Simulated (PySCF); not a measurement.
Rn²⁺ (radon, charge +2) across methods

[Xe] 4f14 5d10 6s2 6p4, high-spin 3P determinant. All numbers are calculated (PySCF 2.14, the spin-free X2C one-electron Hamiltonian (Gaussian nucleus), in x2c-QZVPPall (16s10p9d6f1g, 142 functions)).

```json
{"method": "LDA", "E (hartree)": "-23548.05", "mean ε 6s β (eV)": "-39.999", "mean ε 6p α (eV)": "-25.833", "mean ε 6p β (eV)": "-24.425", "Σ⟨r²⟩ (bohr²)": "55.80", "⟨S²⟩": "2.001"}
{"method": "UHF", "E (hartree)": "-23555.28887", "mean ε 6s β (eV)": "-44.225", "mean ε 6p α (eV)": "-30.397", "mean ε 6p β (eV)": "-28.171", "Σ⟨r²⟩ (bohr²)": "56.20", "⟨S²⟩": "2.009"}
{"method": "r2SCAN", "E (hartree)": "-23561.73", "mean ε 6s β (eV)": "-39.718", "mean ε 6p α (eV)": "-26.192", "mean ε 6p β (eV)": "-24.461", "Σ⟨r²⟩ (bohr²)": "55.80", "⟨S²⟩": "2.005"}
{"method": "PBE0", "E (hartree)": "-23561.55", "mean ε 6s β (eV)": "-41.041", "mean ε 6p α (eV)": "-27.111", "mean ε 6p β (eV)": "-25.458", "Σ⟨r²⟩ (bohr²)": "55.80", "⟨S²⟩": "2.003"}
```

Question: Estimate the same row for PBE.

Answer: E (hartree) = -23561.92; mean ε 6s β (eV) = -39.522; mean ε 6p α (eV) = -25.698; mean ε 6p β (eV) = -24.191; Σ⟨r²⟩ (bohr²) = 55.86; ⟨S²⟩ = 2.002.

Spin-orbit coupling is strong in this species (close to jj coupling), so the high-spin LS determinant is a model state, not a physical level.
